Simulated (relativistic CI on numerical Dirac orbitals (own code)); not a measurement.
**Line list: Forbidden lines, Rg⁴³⁺**

Method of calculation: Dirac-Coulomb-Breit CI, KLI orbitals optimised for each configuration, model QED, unscaled Slater integrals (own radial code, finite nucleus).

Configurations in the expansion (outside the closed core [Kr] 4d10 4f14): 5s2 5p6, 5s2 5p5 5d, 5s2 5p5 5f, 5s 5p6 5d, 5s2 5p5 5g, 5s 5p6 5f, 5s2 5p5 6s, 5s 5p6 5g, 5p6 5d2, 5p5 5d3, 5p5 5d2 5f, 5p5 5d2 5g, 5p5 5d2 6s. Double excitations out of closed p, d and f shells are left out; levels of such configurations are missing from the list, as are those of other unlisted configurations, and high levels can miss mixing partners.

```csv
λ vac (nm),Lower,Upper,Type,A (s⁻¹),log gf
2.1508,5s 5p6 5d 3D_1 [24],5p6 5d2 3P_1 [58],E2,2.25e+09,-3.33
2.1555,5s 5p6 5d 3D_1 [24],5p6 5d2 3P_2 [57],E2,1.58e+09,-3.26
2.1562,5s 5p6 5d 3D_3 [26],5p6 5d2 3F_4 [60],E2,3.03e+09,-2.72
2.1583,5s 5p6 5d 3D_2 [25],5p6 5d2 1G_4 [59],E2,2.27e+09,-2.85
2.1595,5s 5p6 5d 3D_2 [25],5p6 5d2 3P_1 [58],E2,2.82e+08,-4.23
2.1642,5s 5p6 5d 3D_2 [25],5p6 5d2 3P_2 [57],E2,7.74e+08,-3.57
2.1690,5s 5p6 5d 3D_1 [24],5p6 5d2 3F_3 [56],E2,9.57e+08,-3.33
2.1778,5s 5p6 5d 3D_2 [25],5p6 5d2 3F_3 [56],E2,1.62e+09,-3.09
2.1803,5s 5p6 5d 1D_2 [27],5p6 5d2 3F_4 [60],E2,1.91e+09,-2.91
2.3029,5s 5p6 5d 3D_2 [25],5p6 5d2 3P_0 [55],E2,3.54e+09,-3.55
2.3048,5s 5p6 5d 3D_3 [26],5p6 5d2 3P_1 [58],E2,1.65e+09,-3.40
2.3101,5s 5p6 5d 3D_3 [26],5p6 5d2 3P_2 [57],E2,1.36e+09,-3.26
2.3256,5s 5p6 5d 3D_3 [26],5p6 5d2 3F_3 [56],E2,1.01e+09,-3.24
2.3276,5s 5p6 5d 3D_1 [24],5p6 5d2 3F_2 [54],E2,1.11e+09,-3.35
2.3309,5s 5p6 5d 1D_2 [27],5p6 5d2 1G_4 [59],E2,1.39e+09,-2.99
2.3377,5s 5p6 5d 3D_2 [25],5p6 5d2 3F_2 [54],E2,2.24e+09,-3.04
2.3378,5s 5p6 5d 1D_2 [27],5p6 5d2 3P_2 [57],E2,4.82e+08,-3.70
2.3537,5s 5p6 5d 1D_2 [27],5p6 5d2 3F_3 [56],E2,4.92e+08,-3.54
3.5630,5s2 5p5 5d 3P°_0 [2],5s2 5p5 6s 3P°_2 [22],E2,4.79e+07,-4.34
3.5968,5s2 5p5 5d 3F°_2 [10],5s2 5p5 6s 3P°_0 [40],E2,4.69e+08,-4.04
3.6161,5s2 5p5 5d 3P°_1 [3],5s2 5p5 6s 3P°_2 [22],E2,1.33e+08,-3.88
3.6342,5s2 5p5 5d 3F°_3 [4],5s2 5p5 6s 3P°_2 [22],E2,1.32e+08,-3.88
3.6467,5s2 5p5 5d 3D°_2 [5],5s2 5p5 6s 3P°_2 [22],E2,1.59e+08,-3.80
4.0738,5s2 5p5 5d 3F°_4 [6],5s2 5p5 6s 3P°_2 [22],E2,2.80e+08,-3.46
4.0824,5s2 5p5 5d 3P°_2 [20],5s2 5p5 6s 3P°_0 [40],E2,4.39e+08,-3.96
4.1042,5s2 5p5 5d 1D°_2 [7],5s2 5p5 6s 3P°_2 [22],E2,3.97e+07,-4.30
4.1682,5s2 5p5 5d 3D°_3 [8],5s2 5p5 6s 3P°_2 [22],E2,1.08e+08,-3.85
4.9774,5s2 5p5 5d 3P°_0 [2],5s2 5p5 5d 3F°_2 [10],E2,7.04e+06,-4.88
4.9926,5s2 5p5 5d 3F°_4 [6],5s2 5p5 5d 3F°_3 [21],E2,1.70e+07,-4.35
4.9926,5s2 5p5 5d 3F°_4 [6],5s2 5p5 5d 3F°_3 [21],M1,7.51e+07,-3.71
5.0305,5s2 5p5 5d 3F°_4 [6],5s2 5p5 5d 3P°_2 [20],E2,4.18e+07,-4.10
5.0385,5s2 5p5 5d 1D°_2 [7],5s2 5p5 5d 3F°_3 [21],M1,9.25e+06,-4.61
5.0385,5s2 5p5 5d 1D°_2 [7],5s2 5p5 5d 3F°_3 [21],E2,1.99e+07,-4.28
5.0770,5s2 5p5 5d 1D°_2 [7],5s2 5p5 5d 3P°_2 [20],M1,4.48e+07,-4.06
5.0816,5s2 5p5 5d 3P°_1 [3],5s2 5p5 5d 3F°_2 [10],E2,1.68e+07,-4.49
5.1175,5s2 5p5 5d 3F°_3 [4],5s2 5p5 5d 3F°_2 [10],E2,1.96e+07,-4.42
5.1175,5s2 5p5 5d 3F°_3 [4],5s2 5p5 5d 3F°_2 [10],M1,7.90e+07,-3.81
5.1353,5s2 5p5 5d 3D°_3 [8],5s2 5p5 5d 3F°_3 [21],E2,1.97e+07,-4.26
5.1353,5s2 5p5 5d 3D°_3 [8],5s2 5p5 5d 3F°_3 [21],M1,3.14e+07,-4.06
5.1423,5s2 5p5 5d 3D°_2 [5],5s2 5p5 5d 3F°_2 [10],E2,2.26e+07,-4.35
5.1423,5s2 5p5 5d 3D°_2 [5],5s2 5p5 5d 3F°_2 [10],M1,2.81e+07,-4.25
5.1753,5s2 5p5 5d 3D°_3 [8],5s2 5p5 5d 3P°_2 [20],E2,2.07e+07,-4.38
5.1753,5s2 5p5 5d 3D°_3 [8],5s2 5p5 5d 3P°_2 [20],M1,3.49e+07,-4.15
5.5162,5s2 5p5 5d 1P°_1 [9],5s2 5p5 5d 3F°_3 [21],E2,9.34e+06,-4.53
5.5625,5s2 5p5 5d 1P°_1 [9],5s2 5p5 5d 3P°_2 [20],M1,3.19e+07,-4.13
```

Terms are leading LS components. Brackets give the number of a level in order of energy, since labels repeat. The list gives strong lines, with weight on those to low levels, among the lowest 200 of 1252 levels, so that lines to higher ones, which can be the strongest, are missing. Levels whose partners in the same complex of configurations lie outside the list can be far off, and so can their lines. Rates are taken at the computed energies, electric ones in the length gauge.

At this charge energies of transitions that change n are usually good to better than 1 %, and those within a shell (Δn = 0) to a few per cent.

(1) From the table, what is the radiative lifetime of 5s2 5p5 6s 3P°_2?

## Answers

(1) The listed rates from this level add up to about 9.00e+08 s⁻¹, 100 % of its decay; with all channels τ = 1.11e-09 s.

LS names give the leading component of a level, which can be under half, so a name can repeat, a term be missing and a line seem to break the LS rules.

Time and hardware: the run behind this took 0.99 s of wall time on one thread of Intel Xeon 6975P-C (Granite Rapids). The host was shared with other jobs.
